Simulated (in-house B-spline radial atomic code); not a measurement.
A calculation on the plutonium ion Pu⁺: its settings, and results tabulated from the run. Method: scalar-relativistic (X2C) HSE06, spin-polarised, spherical fractional occupations, Fermi nucleus of rms radius 5.8948 fm. Calculated with a B-spline radial code for spherical atoms.

Command:
```bash
python run_scf.py task.json out
```
Settings (nuclear radius in fm, mass in u):
```
Z                94
configuration    [Rn] 5f6 7s1
hamiltonian      x2c
method           hse06
spin_polarised   True
nucleus          fermi
rms_radius       5.8948
atomic_mass      244.0642
speed_of_light   137.035999084
```

Output (hartree, bohr):
```
 radial grid: 80 intervals, B-splines of order 8, outer radius 60 bohr

 iter        energy (Eh)    residual
    1      -29566.070015    1.56e+00
    2      -29573.195344    4.82e-01
    3      -29579.386021    1.13e-01
    4      -29579.815860    3.55e-02
    5      -29579.859540    2.11e-02
    6      -29579.869655    4.66e-03
    7      -29579.869846    3.04e-03
    8      -29579.870336    7.24e-04
    9      -29579.870353    4.32e-05
   10      -29579.870353    4.54e-06
   11      -29579.870353    1.53e-07

 total energy                    -29579.87035
 kinetic                           36651.7159
 electron-nucleus                 -76755.9668
 Hartree                           11029.7340
 exact exchange                     -122.9161
 exchange-correlation               -382.4374

 orbital      occ     eigenvalue          <r>       <r^2>       <1/r>       r_max
 1s up      1.000     -4478.2652    0.0122666 0.000218449     148.292    0.006725
 1s down    1.000     -4478.2647    0.0122666 0.000218449     148.292    0.006725
 2s up      1.000      -845.7130    0.0544286  0.00358582      35.606     0.04649
 2s down    1.000      -845.7124    0.0544284   0.0035858      35.606     0.04649
 2p up      3.000      -703.7676    0.0511142  0.00322196     25.5103     0.03925
 2p down    3.000      -703.7672    0.0511139  0.00322193     25.5103     0.03925
 3s up      1.000      -215.9864     0.142426   0.0233831     12.5112      0.1325
 3s down    1.000      -215.9606     0.142418   0.0233808     12.5122      0.1325
 3p up      3.000      -176.4637     0.146573   0.0250563      9.8849       0.135
 3p down    3.000      -176.4359     0.146564   0.0250533     9.88568       0.135
 3d up      5.000      -140.5364       0.1346   0.0211846     8.89836      0.1109
 3d down    5.000      -140.5114     0.134586   0.0211802      8.8992      0.1109
 4s up      1.000       -56.2749     0.309124    0.108009     5.24375      0.2951
 4s down    1.000       -56.2587     0.309159    0.108029      5.2424      0.2951
 4p up      3.000       -43.2352     0.332148    0.125442     4.33213      0.3147
 4p down    3.000       -43.2219     0.332161    0.125441     4.33138      0.3147
 4d up      5.000       -29.6691     0.345962    0.137778     3.84134       0.319
 4d down    5.000       -29.6542     0.345928    0.137726     3.84099       0.319
 5s up      1.000       -12.8768     0.642623     0.46162     2.28882      0.6111
 5s down    1.000       -12.7911     0.640702    0.458821     2.29801      0.6102
 5p up      3.000        -8.7714      0.72075    0.583024     1.90667      0.6764
 5p down    3.000        -8.6543     0.717741    0.578148     1.91668      0.6748
 4f up      7.000       -15.8149     0.340533    0.135426     3.48212      0.2759
 4f down    7.000       -15.7845     0.340571    0.135413     3.48111      0.2761
 5d up      5.000        -4.3088     0.847789    0.816548     1.56503      0.7656
 5d down    5.000        -4.1422      0.84297    0.807492     1.57601      0.7622
 6s up      1.000        -2.1524      1.42248     2.26271    0.949391         1.3
 6s down    1.000        -2.0131      1.43764     2.31263    0.935991       1.305
 6p up      3.000        -1.1445       1.7578     3.48427    0.738494        1.55
 6p down    3.000        -1.0351      1.78721      3.6019    0.722301       1.566
 5f up      6.000        -0.3668      1.38679      2.4178    0.976314      0.9945
 7s up      1.000        -0.3497      3.75999     15.8209    0.333701       3.317
```

Time taken, with all properties: 6.6 s on 1 thread of Arm Neoverse N1, with other jobs on the host.

Caution: exact exchange at fractional occupations of open shells leaves self-interaction of up to several eV.

One-electron X2C: radii and densities carry no picture-change correction, so inner-shell <1/r> comes out high (for 1s by about 2 % at Z = 33, 5 % at 54, 10 % at 75, 30 % at 118) and <r> low.
